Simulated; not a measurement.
Results of a calculation; reference values are marked as such.
Species: the thorium ion Th18+. Configuration: [Kr] 4d10 4f14 5p6 5d6 (not the ground configuration). Code: a radial shooting solver on a logarithmic mesh with Libxc functionals. Model: Dirac Kohn-Sham, Wu-Cohen GGA, spin-unpolarised, spherical densities, finite nucleus; open shells fill j = l - 1/2 first; Fermi nuclear charge, rms radius 5.7848 fm. Some entries of the table are withheld. Estimate them.

orbital,occ.,eigenvalue (eV),<r> (bohr)
1s1/2,2,-110036.9,0.01411
2s1/2,2,-20689.04,0.05847
2p1/2,2,-19970.57,0.04745
2p3/2,4,-16536.78,0.05740
3s1/2,2,-5459.026,0.1521
3p1/2,2,-5128.152,0.1430
3p3/2,4,-4341.084,0.1609
3d3/2,4,(1),(2)
3d5/2,6,(3),(4)
4s1/2,2,-1640.975,0.3309
4p1/2,2,-1491.931,0.3294
4p3/2,4,-1287.776,0.3649
4d3/2,4,-1046.944,(5)
4d5/2,6,-1008.957,(6)
4f5/2,6,-692.9886,0.3624
4f7/2,8,-683.1794,0.3676
5p1/2,2,-561.0264,0.6960
5p3/2,4,-507.8671,0.7590
5d3/2,4,-416.3753,0.8164
5d5/2,2,-407.2706,0.8345

Answer. 
(1) 3d3/2 eigenvalue (eV): -3805.304
(2) 3d3/2 <r> (bohr): 0.1389
(3) 3d5/2 eigenvalue (eV): -3643.631
(4) 3d5/2 <r> (bohr): 0.1442
(5) 4d3/2 <r> (bohr): 0.3621
(6) 4d5/2 <r> (bohr): 0.3728

Timing: the run behind this took 0.16 s of wall time on one thread (processor not recorded).
